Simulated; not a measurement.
Consider the substitution at a C–C bond: `S=C[CH2][GeH3]` + `C[SiH](O)Cl` → `C[SiH](Cl)OC=S` + `[CH3][GeH3]`.

Gas-phase electronic energies from the program, PBE0-D4/def2-TZVP geometries. CCSD(T)/CBS adds triple-zeta CCSD(T) − MP2 to the extrapolated MP2 energy (def2 sets, frozen cores). DFT in def2-TZVPP. B3LYP here is the variant with VWN-RPA as its local correlation; programs differ in this. For Ge outer-core shells are correlated without core-valence functions, which leaves a few kJ/mol of doubt a bond. Scalar relativity is left out up to krypton. Each species was taken in one conformer, which may not be the lowest.

| level | ΔE (kcal/mol) | difference from CCSD(T)/CBS |
| --- | --- | --- |
| PBE-D4 | 2.1 | -3.0 |
| r2SCAN-D4 | 2.1 | -3.0 |
| B3LYP-D4 | 2.2 | -2.9 |
| PBE | 2.0 | -3.1 |
| r2SCAN | 2.2 | -2.9 |
| PBE0 | 3.0 | -2.1 |
| B3LYP | 1.9 | -3.2 |
| MP2/def2-TZVPP | 5.1 | 0.0 |
| HF/def2-QZVPP | 2.7 | -2.4 |
| MP2/CBS(def2) | 6.1 | 1.0 |
| CCSD(T)/CBS | 5.1 | 0 |

Largest T1 diagnostic among the species: 0.015.

From PBE to PBE0 (25 % exact exchange), in def2-TZVPP and without D4, ΔE moves by +1.0 kcal/mol. In def2-TZVPP, CCSD(T) changes the Hartree–Fock value by +1.3 kcal/mol (the triples alone add −0.2 kcal/mol) and MP2 changes it by +2.3 kcal/mol.

CCSD(T)/CBS has its own doubt, a few kJ/mol and more with outer-core shells, so smaller differences from it don't rank the levels.

Wall-clock times of runs on species here (8 to 11 atoms): PBE-D4/def2-TZVPP single point (4 runs), 2.5 to 4 s each; r2SCAN-D4/def2-TZVPP single point (4 runs), 4 to 8 s each; PBE0-D4/def2-TZVP relaxation (4 runs), 9.5 to 73 s each; CCSD(T)/def2-TZVPP single point (4 runs), 32 s to 3.7 min each. They ran on 2 to 4 threads of Arm Neoverse N1 or Intel Xeon Platinum 8488C (where recorded). Some hosts were shared with other jobs. The program was a development build.
